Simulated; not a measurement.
Reaction (redistribution): `[BH2][SbH][CH3]` + `B[SiH2]B[SiH2]C` → `B[SiH2][SbH][CH3]` + `BB[SiH2]C`

Program: an electronic-structure code. Geometries: PBE0-D4/def2-TZVP. ΔE: electronic, gas phase. CBS: MP2 limit from def2 TZ/QZ plus the TZ coupled-cluster correction, frozen cores. Functionals use def2-TZVPP. B3LYP here is the variant with VWN-RPA as its local correlation; programs differ in this. Elements past krypton have def2 core potentials. For Sb outer-core shells are correlated without core-valence functions, which leaves a few kJ/mol of doubt a bond. Each species was taken in one conformer, which may not be the lowest. Close contacts that the SMILES don't draw, and that count in the energies: H···B 1.38 Å in `B[SiH2][SbH][CH3]`.

```csv
level,ΔE (kcal/mol),difference from CCSD(T)/CBS
PBE-D4,-28.5,-7.8
B3LYP-D4,-21.1,-0.4
ωB97M-V,-22.1,-1.4
PBE,-28.0,-7.3
PBE0,-25.2,-4.5
HF/def2-TZVPP,-3.2,17.5
CCSD/def2-TZVPP,-16.0,4.7
HF/def2-QZVPP,-3.3,17.4
MP2/def2-QZVPP,-24.0,-3.3
HF/CBS(def2),-3.4,17.3
CCSD(T)/CBS,-20.7,0
```

Largest T1 diagnostic among the species: 0.015.

The D4 term adds −0.9 kcal/mol with B3LYP and −0.4 kcal/mol with PBE0; it sums over pairs of atoms, weighted by their polarisabilities, and B3LYP, whose exchange is more repulsive, gets the larger term. From PBE to PBE0 (25 % exact exchange), in def2-TZVPP and without D4, ΔE moves by +2.8 kcal/mol.

CCSD(T)/CBS has its own doubt, a few kJ/mol and more with outer-core shells, so smaller differences from it don't rank the levels.

Wall-clock times of runs on species here (9 to 15 atoms): PBE-D4/def2-TZVPP single point (4 runs), 1.5 to 4 s each; B97M-V/def2-TZVPP single point (3 runs), 4.3 to 15 s each; MP2/def2-QZVPP single point (4 runs), 12 to 37 s each; CCSD(T)/def2-TZVPP single point (4 runs), 27 s to 10 min each. They ran on 2 to 4 threads of various AMD EPYC, Arm Neoverse and Intel Xeon processors. The hosts were shared, and the program was a development build.
